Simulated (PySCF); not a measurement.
The multiplicity was assumed; other spin states weren't computed. The geometry has D6h symmetry (within 0.05 Å) and had no frequency check at the DFT level, so a distortion to lower symmetry isn't ruled out.

Delta-SCF ions had no search for a lower state. Excitations are Tamm–Dancoff values on a coarser integration grid. The basis has no diffuse functions, so Rydberg states are missing or too high.

Cartesian coordinates (Å):
```xyz
12

B      2.3473    -0.0037     0.0019
N      2.2860     1.3149    -0.0029
B      1.1770     2.0309    -0.0065
N      0.0043     2.6370    -0.0097
B     -1.1703     2.0346    -0.0084
N     -2.2816     1.3221    -0.0067
B     -2.3473     0.0037    -0.0019
N     -2.2859    -1.3149     0.0030
B     -1.1770    -2.0310     0.0066
N     -0.0043    -2.6371     0.0099
B      1.1703    -2.0347     0.0084
N      2.2815    -1.3221     0.0065
```
Charge 0, spin multiplicity 1.

Task: Estimate the vertical ionisation energy (Delta-SCF), S1–T1 gap (TDA), HOMO–LUMO gap, HOMO and S1 excitation (TDA) that PBE-D3(BJ)/def2-SVP // CAM-B3LYP-D3(BJ)/def2-SVP (PySCF) returns for this input.

Result: 
| Quantity | Result |
|---|---|
| vertical ionisation energy (Delta-SCF) | 8.92 eV |
| S1–T1 gap (TDA) | 0.12 eV |
| HOMO–LUMO gap | 4.27 eV |
| HOMO | -6.49 eV |
| S1 excitation (TDA) | 4.31 eV |
